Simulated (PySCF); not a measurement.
Mean polarisability (bohr³) of eight compounds of closed-shell metals: PBE beside ωB97X, computed with PySCF for isolated molecules in the bases named; differences from unrounded values. The eight are the first of their class met in an unordered collection, after screening for sound electronic states; none was chosen by its value. Each molecule has one DFT geometry for both levels.

```
molecule                                                                                                                                    basis  ωB97X   PBE  difference
-------------------------------------------------------------------------------------------------------------------------------------  ----------  -----  ----  ----------
Zn(Et)(SH) (C2H6SZn), SMILES C[CH2][Zn][SH]                                                                                             def2-TZVP   69.5  74.6         5.2
Ga(H)(OH)2(NH3) (GaH₆NO₂), SMILES N.[OH][GaH][OH] (of its parts, which are bonded in the computed structure), neutral, multiplicity 1   def2-TZVP   44.5     ?           ?
Zn(F)(NMe2) (C2H6FNZn), SMILES C[N](C)[Zn][F]                                                                                           def2-TZVP   54.0     ?           ?
Al(Cl)(Br)(vinyl) (C2H3AlBrCl), SMILES C=[CH][Al]([Cl])[Br]                                                                             def2-TZVP   77.6  82.1         4.5
Al(F)(Me)(NCO) (C2H3AlFNO), SMILES [CH3][Al]([F])[N]=C=O                                                                                def2-TZVP   52.6  56.2         3.6
Ga(F)2(OMe) (CH3F2GaO), SMILES [F][Ga]([F])[O]C                                                                                         def2-TZVP   38.0  41.6         3.6
Ga(H)(SeH)2 (GaH₃Se₂), SMILES [SeH][GaH][SeH]                                                                                          def2-TZVPD   90.6     ?           ?
H₃NSeZn, SMILES [NH2][Zn][SeH]                                                                                                         def2-TZVPD   65.2  70.4         5.3
```

### Question
Some entries are withheld; supply them. (The exact figures need the calculation; the answer reports its results.)

### Answer

- Zn(F)(NMe2) (C2H6FNZn), SMILES C[N](C)[Zn][F], PBE: 59.9
- Zn(F)(NMe2) (C2H6FNZn), SMILES C[N](C)[Zn][F], difference: 5.9
- Ga(H)(OH)2(NH3) (GaH₆NO₂), SMILES N.[OH][GaH][OH] (of its parts, which are bonded in the computed structure), neutral, multiplicity 1, PBE: 48.3
- Ga(H)(OH)2(NH3) (GaH₆NO₂), SMILES N.[OH][GaH][OH] (of its parts, which are bonded in the computed structure), neutral, multiplicity 1, difference: 3.8
- Ga(H)(SeH)2 (GaH₃Se₂), SMILES [SeH][GaH][SeH], PBE: 96.1
- Ga(H)(SeH)2 (GaH₃Se₂), SMILES [SeH][GaH][SeH], difference: 5.5

PBE lies below ωB97X in 0 and above it in 8 of the eight; the mean signed difference is 4.7 and the largest 5.9 bohr³.
